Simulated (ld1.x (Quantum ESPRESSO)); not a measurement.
# Pseudopotential generation for Pm: PAW, PBEsol, scalar-relativistic.

Input for ld1.x (Quantum ESPRESSO) 7.5:

```
&input
   title='Pm', zed=61., rel=1, dft='PBESOL', iswitch=3,
   config='[Xe] 4f4 5d0 6s0 6p0',
   nld=4, rlderiv=4.30, eminld=-4.0, emaxld=5.0, deld=0.02
 /
 &inputp
   pseudotype=3, lpaw=.true., tm=.true., lloc=-2, rcloc=1.80,
   nlcc=.true., new_core_ps=.true., rcore=1.50,
   which_augfun='PSQ', rmatch_augfun=1.75,
   file_pseudopw='Pm.UPF', file_wfcaegen='ae.wfc', file_wfcncgen='nc.wfc', file_beta='beta', file_chi='chi', file_wfcusgen='us.wfc'
 /
8
6S  1  0   0.00   0.00  3.00  3.55  0.0
6S  1  0   0.00   2.00  3.00  3.55  0.0
6P  2  1   0.00   0.00  3.60  3.95  0.0
6P  2  1   0.00   0.95  3.60  3.95  0.0
5D  3  2   0.00   0.00  2.85  3.25  0.0
5D  3  2   0.00   0.65  2.85  3.25  0.0
4F  4  3   4.00   0.00  1.55  1.80  0.0
4F  4  3   0.00  -1.70  1.55  1.80  0.0
 &test
   configts(1)='4f4 5d0 6s0 6p0'
 /
```

Command:

```bash
ld1.x < Pm.in > Pm.out
```

The program printed (shortened: banner, matrices, multipoles, cross overlaps and the repeated all-electron block are left out):

```
Program LD1 v.7.5
     --------------------------- All-electron run ----------------------------

     Pm
     scalar relativistic calculation

     atomic number is 61.00
     dft =PBESOL   lsd =0 sic =0 latt =0  beta=0.20 tr2=1.0E-14
     Exchange-correlation= PBESOL
                           (   1   4  10   8   0   0   0)
     mesh =1259 r(mesh) = 100.89962 a.u. xmin = -7.00 dx = 0.01250
     1 Ry =  13.60569312 eV, c = 137.03599908

     n l     nl                  e(Ry)          e(Ha)          e(eV)
     1 0     1S 1( 2.00)     -3310.0414     -1655.0207    -45035.4078
     2 0     2S 1( 2.00)      -540.1104      -270.0552     -7348.5762
     2 1     2P 1( 6.00)      -482.6220      -241.3110     -6566.4062
     3 0     3S 1( 2.00)      -119.6019       -59.8009     -1627.2662
     3 1     3P 1( 6.00)      -101.5542       -50.7771     -1381.7158
     4 0     4S 1( 2.00)       -25.5986       -12.7993      -348.2860
     4 1     4P 1( 6.00)       -19.6647        -9.8324      -267.5522
     3 2     3D 1(10.00)       -76.8063       -38.4031     -1045.0026
     5 0     5S 1( 2.00)        -5.0951        -2.5475       -69.3219
     5 1     5P 1( 6.00)        -3.6065        -1.8032       -49.0687
     4 2     4D 1(10.00)       -11.2824        -5.6412      -153.5044
     4 3     4F 1( 4.00)        -2.3302        -1.1651       -31.7035
     5 2     5D 1( 0.00)        -1.7827        -0.8914       -24.2555
     6 0     6S 1( 0.00)        -1.5777        -0.7888       -21.4654
     6 1     6P 1( 0.00)        -1.2122        -0.6061       -16.4933

     final scf error:  3.5E-15 reached in  24 iterations

     Etot =  -20031.005277 Ry,  -10015.502639 Ha, -272535.710750 eV

     Ekin =   21365.388461 Ry,   10682.694230 Ha,  290690.918852 eV
     Encl =  -48585.037820 Ry,  -24292.518910 Ha, -661033.114944 eV
     Eh   =    7636.760926 Ry,    3818.380463 Ha,  103903.425615 eV
     Exc  =    -448.116845 Ry,    -224.058422 Ha,   -6096.940273 eV

     normalization and overlap integrals

     s(1S/1S) =  1.000000  <r> =   0.0232  <r2> =    0.0007  r(max) =   0.0148
     s(2S/2S) =  1.000000  <r> =   0.0990  <r2> =    0.0116  r(max) =   0.0843
     s(2P/2P) =  1.000000  <r> =   0.0871  <r2> =    0.0093  r(max) =   0.0673
     s(3S/3S) =  1.000000  <r> =   0.2607  <r2> =    0.0776  r(max) =   0.2379
     s(3P/3P) =  1.000000  <r> =   0.2589  <r2> =    0.0777  r(max) =   0.2350
     s(4S/4S) =  1.000000  <r> =   0.5922  <r2> =    0.3956  r(max) =   0.5497
     s(4P/4P) =  1.000000  <r> =   0.6266  <r2> =    0.4464  r(max) =   0.5779
     s(3D/3D) =  1.000000  <r> =   0.2363  <r2> =    0.0657  r(max) =   0.1924
     s(5S/5S) =  1.000000  <r> =   1.4047  <r2> =    2.2124  r(max) =   1.2701
     s(5P/5P) =  1.000000  <r> =   1.6114  <r2> =    2.9270  r(max) =   1.4393
     s(4D/4D) =  1.000000  <r> =   0.6850  <r2> =    0.5442  r(max) =   0.6000
     s(4F/4F) =  1.000000  <r> =   0.9367  <r2> =    1.1278  r(max) =   0.6229
     s(5D/5D) =  1.000000  <r> =   2.2271  <r2> =    5.6728  r(max) =   1.8948
     s(6S/6S) =  1.000000  <r> =   3.2290  <r2> =   11.5973  r(max) =   3.0091
     s(6P/6P) =  1.000000  <r> =   3.7888  <r2> =   15.9929  r(max) =   3.5400

     ------------------------ End of All-electron run ------------------------

     --------------------- Generating PAW atomic setup --------------------

      Generating local potential from pseudized AE potential:
      Matching radius rcloc =   1.8000
      Enforcing V''(0)=0 (lloc=-2)

      Local pseudo, rcloc= 1.802 Estimated cut-off energy=     9.54 Ry

      Computing core charge for nlcc:

       r > 1.51 : true rho core
      Core charge pseudized with two Bessel functions
      Integrated core pseudo-charge :  12.92
      Wfc-us  6S rcutus= 3.540  Estimated cut-off energy=     3.88 Ry
      Wfc-us  6S rcutus= 3.540  Estimated cut-off energy=     3.79 Ry
      Wfc-us  6P rcutus= 3.912  Estimated cut-off energy=     5.08 Ry
      Wfc-us  6P rcutus= 3.912  Estimated cut-off energy=    10.28 Ry
      Wfc-us  5D rcutus= 3.284  Estimated cut-off energy=    11.15 Ry
      Wfc-us  5D rcutus= 3.284  Estimated cut-off energy=    10.54 Ry
      Wfc-us  4F rcutus= 1.802  Estimated cut-off energy=    49.59 Ry
      Wfc-us  4F rcutus= 1.802  Estimated cut-off energy=    77.14 Ry

     Required augmentation: PSQ   radius:    1.750000

     Q pseudized with Bessel functions
     Expected ecutrho=     202.5939 due to l1=  3   l2=  3

     Estimated PAW energy = -460.367306 Ryd

     ------------------- End of pseudopotential generation -------------------

     Computing logarithmic derivative in   4.29691
     Computing logarithmic derivative in   4.29691
     Computing the partial wave expansion
     R is outside the sphere for l=    0 j= 0.00
     R is outside the sphere for l=    0 j= 0.00
     R is outside the sphere for l=    1 j= 0.00
     R is outside the sphere for l=    1 j= 0.00
     R is outside the sphere for l=    2 j= 0.00
     R is outside the sphere for l=    2 j= 0.00
     R is outside the sphere for l=    3 j= 0.00
     R is outside the sphere for l=    3 j= 0.00

     ---------------------- Testing the pseudopotential ----------------------

     Pm
     scalar relativistic calculation

     atomic number is 61.00   valence charge is  7.00
     dft = SLA  PW   PSX  PSC   lsd =0 sic =0 latt =0  beta=0.20 tr2=1.0E-14
     mesh =1259 r(mesh) = 100.89962 xmin = -7.00 dx = 0.01250

     n l     nl             e AE (Ry)        e PS (Ry)    De AE-PS (Ry)
     4 3     4F   1( 4.00)       -2.33017       -2.33017        0.00000
     3 2     5D   1( 0.00)       -1.78275       -1.78275        0.00000
     1 0     6S   1( 0.00)       -1.57768       -1.57768        0.00000
     2 1     6P   1( 0.00)       -1.21223       -1.21223        0.00000

     eps = 2.6E-16  iter =  5

     Etot =  -20031.005277 Ry,  -10015.502639 Ha, -272535.710750 eV
     Etotps =  -460.367309 Ry,    -230.183655 Ha,   -6263.616337 eV

     Ekin =     133.345267 Ry,      66.672634 Ha,    1814.254788 eV
     Encl =    -161.471509 Ry,     -80.735755 Ha,   -2196.931801 eV
     Ehrt =      15.875770 Ry,       7.937885 Ha,     216.000848 eV
     Ecxc =    -448.116837 Ry,    -224.058419 Ha,   -6096.940172 eV
     (Ecc =     -16.138391 Ry,      -8.069196 Ha,    -219.573999 eV)

     ---------------------- End of pseudopotential test ----------------------
```

Note: ghost state, extra bound levels that the all-electron valence spectrum of the same l lacks: p at -8.8 eV (s not tested). A true bound ghost makes a file unfit for plane-wave use. Its overlap operator is not positive definite in a basis up to 400 Ry (lowest eigenvalue s -0.01), so the file is unfit for use: the generalised eigenproblem breaks down once the basis is large enough, and its test numbers describe a broken file.

Generation and configuration tests took about 2.5 s on one core of a shared server CPU.

Transferability test of the new file with ld1.x, input:

```
&input
   title='Pm', zed=61., rel=1, dft='PBESOL', iswitch=2,
   config='[Xe] 4f4 5d0 6s0 6p0'
 /
 &test
   file_pseudo='Pm.UPF', nconf=8,
   configts(1)='4f4 5d0 6s0 6p0',
   configts(2)='4f5 5d0 6s2 6p0',
   configts(3)='4f5 5d0 6s1 6p0',
   configts(4)='4f5 5d0 6s0 6p0',
   configts(5)='4f5 5d0 6s0 6p1',
   configts(6)='4f6 5d0 6s0 6p0',
   configts(7)='4f3 5d0 6s0 6p0',
   configts(8)='4f4 5d1 6s2 6p0'
 /
```

```bash
ld1.x < Pm.test.in > Pm.test.out
```

Pseudopotential blocks of its output, shortened (energy terms left out):

```
     ---------------------- Testing the pseudopotential ----------------------

     n l     nl             e AE (Ry)        e PS (Ry)    De AE-PS (Ry)
     4 3     4F   1( 4.00)       -2.33017       -2.33017        0.00000
     3 2     5D   1( 0.00)       -1.78275       -1.78275        0.00000
     1 0     6S   1( 0.00)       -1.57768       -1.57768        0.00000
     2 1     6P   1( 0.00)       -1.21223       -1.21223        0.00000

     eps = 3.7E-16  iter =  5

     Etot =  -20031.005277 Ry,  -10015.502639 Ha, -272535.710750 eV
     Etotps =  -460.367309 Ry,    -230.183655 Ha,   -6263.616337 eV

     ---------------------- End of pseudopotential test ----------------------
```

The test run then stopped with an error in new_paw_hamiltonian: “negative rho”.
